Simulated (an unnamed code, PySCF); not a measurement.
Molecule: SrF, net charge 1, singlet state. SMILES: [F][Sr+]
Coordinates optimised at B3LYP-D3(BJ)/def2-TZVP (unnamed code):
```xyz
2

Sr     0.0000     0.0000    -0.3866
F      0.0000     0.0000     1.6323
```
Charge +1, spin multiplicity 1.

Quantity: vertical triplet-singlet gap (E(triplet) - E(singlet); each state is the SCF solution reached for its spin), in kcal/mol. Frozen core in correlated methods unless marked; unrestricted references for open shells; no spin-orbit coupling. The frozen core is the preceding noble-gas configuration, with the filled d and f shells of earlier blocks. The outer core of K, Ca and their heavier congeners is not correlated, a term that matters for these elements. Elements after Kr use the def2 effective core potentials (scalar-relativistic). Basis-set limits of correlation are two-point, X^-3; Hartree-Fock from the larger set. [CCSD(T)-MP2]/basis is that difference in the basis named.

```csv
level,program,vertical triplet-singlet gap (kcal/mol)
HF/def2-SVPD,unnamed code,125.7
B3LYP/def2-TZVPD,unnamed code,158.5
M06-2X/def2-TZVPD,PySCF,158.8
SCS-MP2/def2-TZVPPD,unnamed code,170.1
CCSD/def2-TZVPPD,unnamed code,___
CCSD/def2-QZVPPD,unnamed code,___
CCSD(T)/def2-QZVPPD,unnamed code,___
"RI-MP2/CBS(def2-TZVPPD,def2-QZVPPD)+[CCSD(T)-MP2]/def2-QZVPPD",unnamed code,170.1
"CCSD(T)/CBS(def2-TZVPPD,def2-QZVPPD)",unnamed code,170.4
```

Problem. Fill in the missing entries.

Solution. 
- CCSD/def2-TZVPPD, vertical triplet-singlet gap (kcal/mol): 163.5
- CCSD/def2-QZVPPD, vertical triplet-singlet gap (kcal/mol): 165.7
- CCSD(T)/def2-QZVPPD, vertical triplet-singlet gap (kcal/mol): 168.8
